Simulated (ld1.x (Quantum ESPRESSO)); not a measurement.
Cutoff test, carbon (C), RRKJ

carbon (C), norm-conserving RRKJ (Kleinman–Bylander form), made with ld1.x (Quantum ESPRESSO) 7.5 (PBE, scalar-relativistic). Core [He], reference 2s2 2p2. Waves: 2p (bound): rc 3.05 bohr; 3d channel at 0.05 Ry: rc 2.40 bohr; 2s (bound): rc 0.90 bohr. Local part: the s channel. Core correction: Bessel-smoothed model core inside 0.75 bohr. rho0 = 0.02.

The pseudo-atom Hamiltonian at the reference potential is diagonalised in spherical Bessel functions j_l(qr) that vanish at 20 bohr, with q² up to the cutoff. All-electron valence levels (Ry): 2p -0.3885, 2s -1.0107.

Question: How do the lowest levels (Ry) of each channel move with the cutoff, and are there ghosts?

Answer:

```
cutoff (Ry)     p #1    p #2    d #1     s #1    f #1    f #2  Σ f·Δε (mRy)
          8  -0.3306  0.0342  0.0727  -0.9140  0.1172  0.2522         309.1
         18  -0.3884  0.0325  0.0727  -0.9722  0.1172  0.2522          77.1
         35  -0.3885  0.0325  0.0727  -1.0047  0.1172  0.2522          12.0
         55  -0.3885  0.0325  0.0727  -1.0060  0.1172  0.2522           9.3
         90  -0.3885  0.0325  0.0727  -1.0096  0.1172  0.2522           2.1
        140  -0.3885  0.0325  0.0727  -1.0103  0.1172  0.2522           0.7
        400  -0.3885  0.0325  0.0727  -1.0107  0.1172  0.2522           0.0
```

Result: no extra level below or beside the all-electron valence levels (p, d, s, f tested); 10 mRy is reached at 40 Ry and 1 mRy at 110 Ry.

Its largest configuration-test error is +3008 meV.

The run behind this needed 1.8 s of wall time on one thread (processor not recorded).
